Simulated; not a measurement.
Results of a calculation; reference values are marked as such.
All-electron atom: Tm2+ in [Kr] 4d10 4f13 5s1 5p6 6s1 (not the ground configuration).

Level of theory: scalar-relativistic Kohn-Sham, BLYP, spin-polarised, spherical densities, finite nucleus; open shells are filled with parallel spins first (spin-orbit coupling, left out, can overturn this in heavy ions); Fermi nuclear charge, rms radius 5.2256 fm (a radial shooting solver on a logarithmic mesh with Libxc functionals).

Energy parts (hartree):
total: -13564.2231
kinetic: 14740.4572
electron-nucleus: -33284.8044
Hartree: 5265.4850
exchange-correlation: -285.3609

Orbitals (lengths in bohr, moments of r in powers of bohr; <r^-3> diverges for s and p1/2; r(max) is where P^2 peaks):
| orbital | occ. | eigenvalue (hartree) | r(max) | <r^-3> | <r^4> | <r^2> |
|---|---|---|---|---|---|---|
| 1s up | 1 | -2179.373 | 0.01261 | - | 8.078e-07 | 0.0005485 |
| 1s down | 1 | -2179.368 | 0.01261 | - | 8.078e-07 | 0.0005485 |
| 2s up | 1 | -368.3590 | 0.07189 | - | 0.0001248 | 0.008515 |
| 2s down | 1 | -368.3554 | 0.07189 | - | 0.0001248 | 0.008515 |
| 2p up | 3 | -325.3925 | 0.05854 | 15130 | 0.00009536 | 0.006943 |
| 2p down | 3 | -325.3891 | 0.05854 | 15130 | 0.00009536 | 0.006943 |
| 3s up | 1 | -83.36992 | 0.2033 | - | 0.004694 | 0.05581 |
| 3s down | 1 | -83.35087 | 0.2032 | - | 0.004692 | 0.05580 |
| 3p up | 3 | -70.35559 | 0.2002 | 3281 | 0.004970 | 0.05626 |
| 3p down | 3 | -70.33648 | 0.2001 | 3282 | 0.004967 | 0.05624 |
| 3d up | 5 | -54.27088 | 0.1632 | 433.4 | 0.003887 | 0.04686 |
| 3d down | 5 | -54.25555 | 0.1632 | 433.5 | 0.003883 | 0.04684 |
| 4s up | 1 | -17.04876 | 0.4643 | - | 0.1143 | 0.2802 |
| 4s down | 1 | -17.00942 | 0.4644 | - | 0.1142 | 0.2801 |
| 4p up | 3 | -12.77399 | 0.4857 | 741.4 | 0.1519 | 0.3183 |
| 4p down | 3 | -12.73458 | 0.4857 | 741.4 | 0.1517 | 0.3181 |
| 4d up | 5 | -7.09468 | 0.5013 | 82.22 | 0.2369 | 0.3804 |
| 4d down | 5 | -7.05359 | 0.5013 | 82.27 | 0.2362 | 0.3799 |
| 5s up | 1 | -2.74395 | 1.086 | - | 4.079 | 1.657 |
| 5s down | 0 | -2.69057 | 1.087 | - | 4.141 | 1.668 |
| 5p up | 3 | -1.74065 | 1.238 | 96.75 | 8.292 | 2.311 |
| 5p down | 3 | -1.69422 | 1.242 | 95.23 | 8.484 | 2.337 |
| 4f up | 7 | -0.89955 | 0.4962 | 11.62 | 1.905 | 0.8029 |
| 4f down | 6 | -0.85371 | 0.4961 | 11.64 | 1.955 | 0.8075 |
| 6s up | 1 | -0.64886 | 2.809 | - | 166.7 | 10.75 |
| 6s down | 0 | -0.62009 | 2.816 | - | 173.0 | 10.92 |

The highest occupied level is 6s up at -17.656 eV. The configuration is held as typed, so some empty levels lie below it. Spin moment in Bohr magnetons: 3.

Run time: the calculation behind this took 0.29 s of wall time on one thread (processor not recorded).
